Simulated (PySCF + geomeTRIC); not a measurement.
Species: [Os(F)3] (charge 0, multiplicity 2).

Question: Give a relaxed geometry from TPSS-D3(BJ)/def2-SVP run with PySCF + geomeTRIC.

Answer: This is not unique; one that fits is the end point of this relaxation (other conformers can exist).
Z-matrix (Å, degrees):
```
Os
F 1 1.8414
F 1 1.8466 2 131.86
F 1 1.8474 2 132.34 3 179.92
```
